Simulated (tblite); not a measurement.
Species: C₄H₅F₂O₃S (charge -1).
Structure used (GFN2-xTB), in Å, numbered top down from 1:
```
atom  x, y, z in Å
O1    -0.7544    1.7321    0.9411
S2    -1.6281    0.8067    0.2198
O3    -2.8602    0.4765    0.9226
O4    -1.8086    1.1548   -1.1820
C5    -0.7103   -0.7785    0.1857
C6     0.4412   -0.8626    1.1165
C7     0.6775   -0.7409   -0.3627
C8     1.2082    0.5517   -0.9044
F9     1.2647    0.5260   -2.2651
F10    2.5248    0.7268   -0.5329
H11   -1.3516   -1.6227   -0.0089
H12    0.6931   -1.7967    1.6013
H13    0.6089    0.0237    1.7109
H14    1.0610   -1.6090   -0.8929
H15    0.6295    1.4201   -0.5709
```

Level: GFN2-xTB in tblite, geometry and Hessian alike; calculated harmonic values, unscaled, isolated species. Errors from tens to a few hundred cm⁻¹ against measured bands are possible. One conformer, not necessarily the lowest.

Harmonic wavenumbers (cm⁻¹): 51.1, 62.5, 123.8, 144.7, 233.1, 244.2, 319.3, 376.5, 413.0, 471.2, 472.6, 495.6, 524.6, 576.4, 664.0, 850.6, 868.7, 948.0, 967.1, 982.9, 1024.0, 1029.5, 1060.2, 1063.5, 1077.2, 1139.4, 1152.0, 1169.1, 1175.6, 1215.8, 1237.1, 1290.1, 1393.4, 1462.5, 2944.7, 2999.3, 3045.5, 3079.8, 3094.0.

A = 2139, B = 853.4, C = 765.8 MHz; mass 170.993 u (most abundant isotopes); point group C1, symmetry number 1.

Question: What is the zero-point energy?

Answer: ½Σν̃ = 20721 cm⁻¹ = 247.88 kJ/mol.

Question: What is S at 350 K and 1 bar for an ideal gas of classical rigid rotors and harmonic oscillators?

Answer: Translation 176.31, rotation 126.77, vibration 132.83: S = 435.9 J/(mol K).

Question: And Cp and H(350 K) − H(0)?

Answer: Cp = 172.79 J/(mol K), of which vibrations give 139.53 (their classical limit is 39 R = 324.3); H(350 K) − H(0) = 36.17 kJ/mol without the zero-point energy, 24.53 from vibrations.

Question: How do the functions run with temperature in this model?

Answer: 
```
 T (K)  S (J/(mol K))  Cp (J/(mol K))  H − H(0) (kJ/mol)  G − H(0) (kJ/mol)  ln q(vib)
    50          250.6            53.0               2.07             -10.46       0.49
   100          293.6            73.4               5.23             -24.13       1.58
298.15          409.8           153.2              27.72             -94.47       6.30
373.15          447.2           181.0              40.27            -126.62       8.10
   500          505.8           219.1              65.77            -187.13      11.13
   750          604.5           266.1             127.03            -326.35      16.83
  1000          685.1           293.1             197.21            -487.87      22.03
```

q(vib) and H(0) count from the zero-point level.

Question: Which modes carry the vibrational entropy at 350 K?

Answer: 51.1 cm⁻¹: 21.30; 62.5 cm⁻¹: 19.64; 123.8 cm⁻¹: 14.02; 144.7 cm⁻¹: 12.76; 233.1 cm⁻¹: 8.98; 244.2 cm⁻¹: 8.62 J/(mol K); the other 33 give 47.51 together.

Hindered rotation and anharmonicity are outside this model. Other conformers, if any are populated, would add a mixing term that is left out. The structure is chiral; the term R ln 2 for an equal mix with its mirror image is left out.
